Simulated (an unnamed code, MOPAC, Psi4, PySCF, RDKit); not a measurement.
Pair of molecules: H2O (SMILES O) (first 3 atoms) with CHF3 (SMILES FC(F)F); geometry from B3LYP-D3(BJ)/def2-TZVP, rigid monomers moved along the line of their centres of mass till O1···H8 is 3.06 Å.
(charge 0, multiplicity 1):
| atom | x (Å) | y (Å) | z (Å) |
|---|---|---|---|
| O | 0.2083 | -0.0571 | 0.0333 |
| H | 0.3308 | 0.7735 | -0.4386 |
| H | 0.6940 | -0.7178 | -0.4716 |
| F | 0.6257 | 1.1348 | 4.5416 |
| C | 0.2342 | -0.0956 | 4.1641 |
| F | -0.8890 | -0.3992 | 4.8360 |
| F | 1.1895 | -0.9671 | 4.5344 |
| H | 0.0740 | -0.1345 | 3.0876 |

Counterpoise-corrected where a basis set is named; no monomer relaxation. Rows marked so take none.

Frozen-core correlation. Rows in STO-3G carry no dispersion term and start afresh at each structure. The state that AM1, PM7 reach isn't checked; PM7 holds dispersion and hydrogen-bond terms.

Programs: unnamed code (Gaussian basis) for Hartree–Fock, density functionals and correlated methods; MOPAC for AM1, PM7 (differences of heats of formation); Psi4 for SAPT; PySCF for STO-3G rows, the dispersion terms; RDKit for the force fields. Each number belongs to the level named beside it.

```
level                        interaction energy (kcal/mol)
---------------------------  -----------------------------
MMFF94                                               -2.45
AM1                                                  -1.45
PM7                                                  -1.94
HF/STO-3G (no counterpoise)                          -1.10
HF/aug-cc-pVDZ                                       -2.14
PBE/def2-TZVPPD                                      -1.89
B3LYP-D4/def2-TZVPPD                                     ?
wB97X-V/def2-TZVPPD                                  -2.14
SAPT0/jun-cc-pV(D+d)Z                                    ?
```

Problem. Some entries are withheld; supply them.

Solution. 
- B3LYP-D4/def2-TZVPPD, interaction energy (kcal/mol): -2.08
- SAPT0/jun-cc-pV(D+d)Z, interaction energy (kcal/mol): -2.58

The unnamed code is a quantum-chemistry and plane-wave program.
